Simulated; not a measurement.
Q: Coulomb parameter of the 4f shell of the terbium ion Tb+ in the model configuration [Xe] 4f8 5d1 6s1, as a second difference U = [E(n + 0.25) + E(n - 0.25) - 2 E(n)] / (0.25)^2 with all orbitals relaxed. "Bare": the charge of the atom changes with n. "Screened": the 5d shell takes up the change at fixed total charge, which measures U(4f,4f) + U(5d,5d) - 2 U(4f,5d). All-electron calculation, Dirac Kohn-Sham, PBE, spin-unpolarised, spherical densities, finite nucleus; open shells are shared between the two j in proportion to 2j + 1; Fermi nuclear charge, rms radius 5.06 fm. Program: a radial shooting solver on a logarithmic mesh with Libxc functionals. Estimate both.

A: U(bare) = 15.566 eV, U(screened by 5d) = 5.062 eV, against the Slater integral F0(4f,4f) = 30.159 eV with frozen orbitals.

Cost: 5 timed runs behind this took 0.17 to 0.18 s of wall time each (median 0.17 s), on one thread (processor not recorded).
